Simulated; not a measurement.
Reactions of AlFH2O2 (`[OH][Al]([OH])[F]`).

Program: an electronic-structure code. Geometries: PBE0-D4/def2-TZVP. ΔE: electronic, gas phase. CCSD(T)/CBS is the MP2 limit (def2-TZVPP, def2-QZVPP) plus CCSD(T) − MP2 in def2-TZVPP, frozen cores. This one scheme is used for every species. Elements past krypton have def2 core potentials. For Br, Ga, In outer-core shells are correlated without core-valence functions, which leaves a few kJ/mol of doubt a bond. Scalar relativity is left out up to krypton. Each species was taken in one conformer, which may not be the lowest.

Order these by ΔE at CCSD(T)/CBS, lowest first. (Best estimate.)
A. `[OH][Al]([OH])[F]` + `BOB` → `B[O][Al]([OH])[F]` + `BO`
B. `[OH][Al]([OH])[F]` + `[Cl][In]([Cl])[Br]` → `[OH][Al]([F])[Br]` + `[OH][In]([Cl])[Cl]`
C. `[OH][Al]([OH])[F]` + `C[SiH2][BH][ZnH]` → `[OH][Al]([F])[ZnH]` + `C[SiH2]BO`
D. `[OH][Al]([OH])[F]` + `[OH][In]([F])[SH]` → `[OH][Al]([OH])[SH]` + `[OH][In]([F])[F]`
E. `[OH][Al]([OH])[F]` + `C[O][Ga]([OH])[O]C` → `C[O][Al]([OH])[F]` + `C[O][Ga]([OH])[OH]`
F. `[OH][Al]([OH])[F]` + `C[SiH]1CCC1` → `[CH3][Al]([OH])[F]` + `O[SiH]1CCC1`
G. `[OH][Al]([OH])[F]` + H₂O → `[OH][Al]([OH])[OH]` + H–F

C (-0.62 eV), A (-0.30 eV), E (-0.01 eV), F (+0.25 eV), G (+0.48 eV), B (+0.80 eV), D (+1.27 eV).

Largest T1 diagnostic: 0.018, for `[OH][In]([F])[F]`.

Wall times of runs on species here (2 to 15 atoms): PBE0-D4/def2-TZVPP single point (22 runs), 0.15 to 6.5 s each on 2 to 4 threads, plus one NVIDIA H100 GPU for one of the runs; PBE0-D4/def2-TZVP vibrational analysis (15 runs), 0.8 s to 4 min each on 2 to 4 threads. They ran on various AMD EPYC, Arm Neoverse and Intel Xeon processors (where recorded). Some hosts and some GPUs were shared with other jobs. The program was a development build.
